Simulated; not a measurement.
Program: an electronic-structure code.

input.yaml

```yaml
crystal:
  periodic: [false, false, false]
  atoms:
    - { symbol: B, position_ang: [0.0, 0.0, 0.0] }
    - { symbol: "N", position_ang: [0.0, 0.0, 1.9] }
    - { symbol: H, position_ang: [-0.877, -0.2713, 2.43] }
    - { symbol: H, position_ang: [0.877, 0.2713, 2.43] }
    - { symbol: Cl, position_ang: [1.6108, 0.0, -0.93] }
    - { symbol: F, position_ang: [-1.1431, 0.0, -0.66] }
    - { symbol: H, position_ang: [0.3134, -1.3788, 0.4698] }
    - { symbol: H, position_ang: [0.258, -1.135, 1.3606] }
basis:
  gaussian: { orbitals: def2-SVP }
hamiltonian:
  xc: pbe
  dispersion: d4
neb:
  order_check: false
  images: 5
  f_tol: 0.05
  max_iterations: 8
  final_atoms:
    - { symbol: B, position_ang: [0.0, 0.0, 0.0] }
    - { symbol: "N", position_ang: [0.0, 0.0, 1.9] }
    - { symbol: H, position_ang: [-0.877, -0.2713, 2.43] }
    - { symbol: H, position_ang: [0.877, 0.2713, 2.43] }
    - { symbol: Cl, position_ang: [1.6108, 0.0, -0.93] }
    - { symbol: F, position_ang: [-1.1431, 0.0, -0.66] }
    - { symbol: H, position_ang: [0.3134, -1.3788, 0.4698] }
    - { symbol: H, position_ang: [0.258, -1.135, 1.3606] }
  initial_path: idpp
  optimiser: bfgs
```

Run as:

```bash
$ dft run input.yaml --threads 1 --pin off --max-ram 2048MiB --backend cpu --events-out ev --progress --plain --runs-dir out
```

Does this input run?

The program refused the input.

```
Error: YAML parse error: error: line 32 column 14: unknown variant `bfgs`, expected one of quadratic_models, fire, lbfgs
  --> <input>:32:14
   |
30 |     - { symbol: H, position_ang: [0.258, -1.135, 1.3606] }
31 |   initial_path: idpp
32 |   optimiser: bfgs
   |              ^ unknown variant `bfgs`, expected one of quadratic_models, fire, lbfgs
```

Time and hardware: the PBE-D4/def2-SVP path search behind this (8 atoms in its input) lasted 0.03 s of wall time on one thread of Arm Neoverse V2. The host was shared, so the time is rough. The program was a development build.
